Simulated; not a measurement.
Species: the bohrium ion Bh+. Configuration: [Rn] 5f14 6d4 7s1.75 7d0.25 (fractional occupations, a model configuration).

Calculated with a radial shooting solver on a logarithmic mesh with Libxc functionals: scalar-relativistic Kohn-Sham, SCAN, spin-polarised, spherical densities, finite nucleus; open shells are filled with parallel spins first (spin-orbit coupling, left out, can overturn this in heavy ions); meta-GGA in the generalised Kohn-Sham scheme; Fermi nuclear charge, rms radius 5.97 fm (estimated from 0.836 A^(1/3) + 0.57 fm).

Energy parts (hartree):
part                        energy
total                  -41485.6327
kinetic                 52916.1224
electron-nucleus      -108737.9746
Hartree                 14962.3198
exchange-correlation     -626.1003

Orbitals (lengths in bohr, moments of r in powers of bohr; r(90%) holds 90 % of the orbital's charge):
orbital  occ.  eigenvalue (hartree)      <r>  r(90%)      <r^2>
1s up       1             -6248.884  0.01069  0.0202  0.0001649
1s down     1             -6248.883  0.01069  0.0202  0.0001649
2s up       1             -1245.972  0.04481  0.0707   0.002410
2s down     1             -1245.969  0.04481  0.0707   0.002410
2p up       3             -965.5381  0.04411  0.0725   0.002396
2p down     3             -965.5351  0.04411  0.0725   0.002396
3s up       1             -330.3648   0.1164   0.172    0.01557
3s down     1             -330.3638   0.1164   0.172    0.01557
3p up       3             -254.7979   0.1246   0.187    0.01807
3p down     3             -254.7966   0.1246   0.187    0.01807
3d up       5             -204.1750   0.1146   0.177    0.01534
3d down     5             -204.1726   0.1146   0.177    0.01534
4s up       1             -92.31514   0.2489   0.355    0.06989
4s down     1             -92.31100   0.2489   0.355    0.06990
4p up       3             -67.76575   0.2754   0.397    0.08612
4p down     3             -67.76274   0.2754   0.397    0.08611
4d up       5             -48.38909   0.2846   0.419    0.09301
4d down     5             -48.38530   0.2846   0.419    0.09301
4f up       7             -29.75991   0.2721   0.415    0.08555
4f down     7             -29.75595   0.2721   0.415    0.08554
5s up       1             -22.96118   0.4975   0.699     0.2765
5s down     1             -22.94932   0.4976   0.699     0.2766
5p up       3             -14.95239   0.5690   0.805     0.3631
5p down     3             -14.94466   0.5692   0.805     0.3632
5d up       5              -8.05371   0.6476   0.935     0.4754
5d down     5              -8.04727   0.6474   0.934     0.4748
5f up       7              -1.74466   0.8315    1.28     0.8169
5f down     7              -1.72449   0.8254    1.27     0.8030
6s up       1              -3.96921    1.059    1.50      1.250
6s down     1              -3.93000    1.056    1.49      1.244
6p up       3              -2.02906    1.334    1.91      1.996
6p down     3              -1.96867    1.328    1.90      1.980
6d up       4              -0.56318    2.012    3.04      4.678
7s up       1              -0.62272    2.643    3.78      7.805
7s down  0.75              -0.53960    2.726    3.96      8.364
7d up    0.25              -0.10466    7.659    11.2      65.90

The highest occupied level is 7d up at -2.848 eV. The electron density at the nucleus is 2.566e+07 e/bohr^3 (large components only). The density falls to 0.001 e/bohr^3 at r = 4.33 bohr. Summed over all electrons, <r^2> = 85.61 bohr^2, which gives a Langevin (diamagnetic) susceptibility term of -67.8 x 10^-6 cm^3/mol. The spin density at the nucleus is 196.2 e/bohr^3 (1s -0.4, 2s -1.6, 3s 1.8, 4s 11.4, 5s 8.2, 6s -102.0, 7s 278.8). Spin moment in Bohr magnetons: 4.5.

Empty levels of this run are not shown, since the potential may be unsettled where no density lies.

Time and hardware: the calculation behind this needed 2.1 s on one thread (processor not recorded).
